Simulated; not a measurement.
Results of a calculation; reference values are marked as such.
Sb IV, 48 electrons, occupied as [Kr] 4d10 5s2.

Code: a radial shooting solver on a logarithmic mesh with Libxc functionals. Model: scalar-relativistic Kohn-Sham, SOGGA, spin-polarised, spherical densities, finite nucleus; Fermi nuclear charge, rms radius 4.6802 fm.

Energy parts (hartree):
| part | energy |
|---|---|
| total | -6476.28413 |
| kinetic | 6772.99097 |
| electron-nucleus | -15614.77100 |
| Hartree | 2531.57387 |
| exchange-correlation | -166.07798 |

Orbitals (lengths in bohr, moments of r in powers of bohr):
| orbital | occ. | eigenvalue (hartree) | <1/r> | <r> | <r^2> | <r^4> |
|---|---|---|---|---|---|---|
| 1s | 2 | -1114.158 | 54.30 | 0.02843 | 0.001095 | 3.129e-06 |
| 2s | 2 | -170.4738 | 12.41 | 0.1227 | 0.01774 | 0.0005405 |
| 2p | 6 | -153.1885 | 11.91 | 0.1071 | 0.01401 | 0.0003892 |
| 3s | 2 | -34.28612 | 4.420 | 0.3307 | 0.1250 | 0.02382 |
| 3p | 6 | -28.65042 | 4.207 | 0.3289 | 0.1255 | 0.02513 |
| 3d | 10 | -20.04119 | 3.976 | 0.3055 | 0.1107 | 0.02253 |
| 4s | 2 | -6.54239 | 1.759 | 0.7906 | 0.7069 | 0.7412 |
| 4p | 6 | -4.81524 | 1.602 | 0.8517 | 0.8278 | 1.055 |
| 4d | 10 | -2.30273 | 1.302 | 1.020 | 1.224 | 2.620 |
| 5s | 2 | -1.42657 | 0.6434 | 2.017 | 4.559 | 30.44 |
| 5p | 0 | -1.05558 | 0.5449 | 2.354 | 6.231 | 57.63 |
| 5d | 0 | -0.59758 | 0.3849 | 3.306 | 12.33 | 227.5 |

The highest occupied level is 5s at -38.819 eV. For comparison, the ionisation energy in NIST's Atomic Spectra Database is 43.80 eV (measured). In exact Kohn-Sham theory the highest level is minus the ionisation energy, but local and semilocal functionals leave it too shallow, through self-interaction and a potential that decays too fast; potentials with the right tail come closer. The density falls to 0.001 e/bohr^3 at r = 3.44 bohr. The electron density at the nucleus is 2.148e+05 e/bohr^3 (large components only).

Time and hardware: the run behind this took 0.3 s on one thread (processor not recorded).
